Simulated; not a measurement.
`B[S][AlH][NH2]` + `C=C` → `C=[CH][AlH][NH2]` + `BS`  (formal exchange of groups at the Al–S bond)

Program: an electronic-structure code. Geometries: PBE0-D4/def2-TZVP. ΔE: electronic, gas phase. CBS: MP2 limit from def2 TZ/QZ plus the TZ coupled-cluster correction, frozen cores. This one scheme is used for every species. DFT in def2-TZVPP. HSE06 is defined as in plane-wave codes. One conformer a species, not always the lowest.

Task: Is it downhill or uphill in electronic energy at CCSD(T)/CBS, and by how much? (An estimate is asked.)

Result: The calculation gave: Uphill: ΔE = +98.5 kJ/mol.

Task: What do these levels give: HSE06-D4, ωB97M-V, BHLYP, LC-ωPBE, HF/def2-SVP, MP2/CBS(def2)? (Estimate.)

Result: the program gave: HSE06-D4 96.9, ωB97M-V 94.4, BHLYP 95.7, LC-ωPBE 95.5, HF/def2-SVP 97.2, MP2/CBS(def2) 102.4 kJ/mol.

Task: What do rigid-rotor, harmonic-oscillator terms from PBE0-D4/def2-TZVP frequencies (298.15 K, 1 bar) make of the CCSD(T)/CBS value? (Estimate.)

Result: the program gave: ΔZPE = -6.4 kJ/mol, ΔH = +91.9 kJ/mol, ΔS = 22 J/(mol·K), ΔG = +85.2 kJ/mol. Modes under 50 cm⁻¹ make the entropy rough.

Largest T1 diagnostic among the species: 0.015.

At CCSD(T), def2-SVP lies −6.6 kJ/mol from the extrapolated value and def2-TZVPP −3.2 kJ/mol. From BLYP to BHLYP (50 % exact exchange), in def2-TZVPP and without D4, ΔE moves by +7.6 kJ/mol.

Wall times of runs on species here (5 to 10 atoms): CCSD(T)/def2-SVP single point (4 runs), 0.3 to 3.3 s each; LC-wPBE/def2-TZVPP single point (3 runs), 0.65 to 3.1 s each; PBE0-D4/def2-TZVP relaxation (4 runs), 2.9 to 83 s each; PBE0-D4/def2-TZVP vibrational analysis (4 runs), 8 s to 2.6 min each. They ran on 2 threads of various AMD EPYC and Arm Neoverse processors. The hosts were shared, and the program was a development build.
